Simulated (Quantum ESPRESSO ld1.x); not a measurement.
Cf LXXIV, 25 electrons, occupied as [Ar] 3d7.

Calculated with ld1.x of Quantum ESPRESSO 7.5: scalar-relativistic Kohn-Sham, revPBE, spin-unpolarised, spherical densities, point nucleus.

Energy parts (hartree):
part                      energy
total                 -27310.811
kinetic                34208.401
electron-nucleus      -64540.577
Hartree                 3340.777
exchange-correlation    -319.412

Orbitals (lengths in bohr, moments of r in powers of bohr; r(90%) holds 90 % of the orbital's charge):
\begin{tabular}{lrrrr}
orbital & occ. & eigenvalue (hartree) & <r^2> & r(90%) \\ \hline
1s & 2 & -5195.19 & 0.0002168 & 0.0231 \\
2s & 2 & -1155.20 & 0.003190 & 0.0810 \\
2p & 6 & -972.958 & 0.002958 & 0.0804 \\
3s & 2 & -429.435 & 0.01941 & 0.191 \\
3p & 6 & -378.419 & 0.02095 & 0.200 \\
3d & 7 & -342.414 & 0.01707 & 0.186 \\
\end{tabular}

The highest occupied level is 3d at -9317.6 eV. For comparison, the ionisation energy in NIST's Atomic Spectra Database is 9290 eV (theoretical). In exact Kohn-Sham theory the highest level is minus the ionisation energy, but local and semilocal functionals leave it too shallow, through self-interaction and a potential that decays too fast; potentials with the right tail come closer. Summed over all electrons, <r^2> = 0.3086 bohr^2, which gives a Langevin (diamagnetic) susceptibility term of -0.244 x 10^-6 cm^3/mol.

Beside tabulated values, note that spin-unpolarised runs miss the spin-polarisation part of the exchange energy of open shells, and scalar-relativistic runs lack spin-orbit coupling.

The run behind this took 0.96 s on one thread of Intel Xeon at 2.6 GHz. The host was shared, so the time is rough.
